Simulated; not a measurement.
Reaction (redistribution): `[F][Al]([SH])[Br]` + `C[O][GeH2][C]#N` → `C[O][Al]([F])[Br]` + `N#[C][GeH2][SH]`

Gas-phase electronic energies from the program, PBE0-D4/def2-TZVP geometries. CBS: MP2 limit from def2 TZ/QZ plus the TZ coupled-cluster correction, frozen cores. Functionals use def2-TZVPP. B3LYP here is the variant with VWN-RPA as its local correlation; programs differ in this. For Br, Ge outer-core shells are correlated without core-valence functions, which leaves a few kJ/mol of doubt a bond. Scalar relativity is left out up to krypton. Each species was taken in one conformer, which may not be the lowest.

(1) Is it downhill or uphill in electronic energy at CCSD(T)/CBS, and by how much? (Best estimate.)

(2) What do these levels give: BLYP-D4, B97M-V, r2SCANh-D4, CAM-B3LYP-D4, ωB97M-V, B2PLYP, B3LYP, MP2/def2-SVP, CCSD/def2-SVP, HF/def2-TZVPP, SCS-MP2/def2-QZVPP, HF/CBS(def2)? (Best estimate.)

Largest T1 diagnostic among the species: 0.013.

Results:

(1) Computed: Downhill: ΔE = -40.9 kJ/mol.

(2) The calculation gave: BLYP-D4 -44.3, B97M-V -37.5, r2SCANh-D4 -42.7, CAM-B3LYP-D4 -45.3, ωB97M-V -42.5, B2PLYP -43.8, B3LYP -45.3, MP2/def2-SVP -40.7, CCSD/def2-SVP -41.0, HF/def2-TZVPP -43.4, SCS-MP2/def2-QZVPP -41.9, HF/CBS(def2) -43.9 kJ/mol.

Leaving LDA and LC-ωPBE aside and taking each functional with its dispersion term where it has one, the values, not all of them listed here, spread over 9.0 kJ/mol, from BHLYP-D4 to B97M-V.

Wall-clock times of runs on species here (5 to 10 atoms): BLYP-D4/def2-TZVPP single point (4 runs), 1.2 to 12 s each; PBE0-D4/def2-TZVP vibrational analysis (3 runs), 61 s to 2.3 min each. They ran on 2 to 4 threads of Intel Xeon 6975P-C (where recorded). Some hosts were shared with other jobs. The program was a development build.
